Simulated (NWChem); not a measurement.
System: AlPH6O2; SMILES of its parts P.[OH][AlH][OH]

```xyz
10

Al    -0.0655    -0.8147     0.4307
H      0.1293    -0.8394     2.0082
O      1.1180    -1.4812    -0.6282
H      1.9060    -1.9285    -0.3172
O     -1.6772    -0.7349    -0.1805
H     -1.9070    -1.1026    -1.0357
P      0.1177     1.7314    -0.0641
H     -0.9209     2.4998     0.5191
H     -0.1324     2.0526    -1.4223
H      1.1899     2.6366     0.1618
```
Atoms are numbered in this order, from 1.

All runs: NWChem. Structure relaxed at the PBE0/def2-SVP level. Static field.

| level | isotropic polarisability (bohr³) | anisotropy (bohr³) |
|---|---|---|
| PBE/aug-cc-pVDZ | 70.5 | 18.9 |
| B3LYP/aug-cc-pVDZ | ? | ? |
| Hartree-Fock/aug-cc-pVDZ | 58.3 | 10.8 |

### Question
Some entries are withheld; supply them.

### Answer

- B3LYP/aug-cc-pVDZ, isotropic polarisability (bohr³): 66.5
- B3LYP/aug-cc-pVDZ, anisotropy (bohr³): 15.8
